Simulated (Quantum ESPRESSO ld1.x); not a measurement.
Species: the arsenic ion As20+. Configuration: [Ne] 3s2 3p1.

Calculated with ld1.x of Quantum ESPRESSO 7.5: scalar-relativistic Kohn-Sham, LDA (Slater exchange, Perdew-Wang correlation), spin-polarised, spherical densities, point nucleus; open shells are filled with parallel spins first.

Energy parts (hartree):
total: -2023.6564
kinetic: 2066.9031
electron-nucleus: -4429.2308
Hartree: 393.4710
exchange-correlation: -54.7998

Orbitals (lengths in bohr, moments of r in powers of bohr; r(max) is where P^2 peaks; r(90%) holds 90 % of the orbital's charge):
orbital  occ.  eigenvalue (hartree)  r(max)  r(90%)     <r^2>
1s up       1              -460.821   0.030  0.0814  0.002792
1s down     1              -460.773   0.030  0.0814  0.002792
2s up       1              -84.2223   0.169   0.309   0.04722
2s down     1              -84.1734   0.169   0.309   0.04717
2p up       3              -77.8266   0.135   0.284   0.03715
2p down     3              -77.7694   0.135   0.284   0.03712
3s up       1              -31.1758   0.471   0.730    0.2874
3s down     1              -30.9889   0.471   0.731    0.2882
3p up       1              -29.1590   0.456   0.726    0.2778
3p down     0              -28.9724   0.456   0.728    0.2786
3d up       0              -26.3331   0.374   0.677    0.2271
3d down     0              -26.1672   0.374   0.677    0.2271
4s up       0              -15.9176   0.960    1.34     1.025
4s down     0              -15.8537   0.960    1.35     1.032

The highest occupied level is 3p up at -793.46 eV. Spin moment in Bohr magnetons: 1. The density falls to 0.001 e/bohr^3 at r = 1.24 bohr. Summed over all electrons, <r^2> = 1.176 bohr^2, which gives a Langevin (diamagnetic) susceptibility term of -0.932 x 10^-6 cm^3/mol.

Timing: the run behind this took 0.76 s of wall time on one thread (processor not recorded).
